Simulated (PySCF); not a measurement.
Gas-phase reaction: In(CH₃)₃ + 3 C₆H₆ ⇌ InCH₃ + 4 C₅H₆ (cyclopentadiene)

Method: PySCF energies plus ideal-gas RRHO corrections (1 bar). † marks an energy on the PBE0/def2-TZVP geometry and frequencies. MP2 and CCSD(T) freeze the core. All species are closed-shell singlets. B3LYP is the form with VWN-RPA correlation. In: scalar-relativistic def2 core potential, no spin-orbit coupling. InCH₃: computed as isolated molecules; such fragments, hydroxides, amides, oligomers or adducts are transient or little studied in the gas. MP2 isn't extrapolated to the basis-set limit. CCSD(T) isn't extrapolated to the basis-set limit.

PBE0/def2-SVP† gives ΔH°(298 K) = 381 kJ.

Q: What do CCSD(T)/def2-SVP†, MP2/def2-TZVPP†, B3LYP/def2-TZVP† give?

A: CCSD(T)/def2-SVP†: 357 kJ; MP2/def2-TZVPP†: 427 kJ; B3LYP/def2-TZVP†: 390 kJ. For scale, ΔH°(298 K) is 381 kJ at this level, 384 kJ at ωB97M-V/def2-TZVP†, and runs from 357 to 427 kJ over the 15 levels computed.
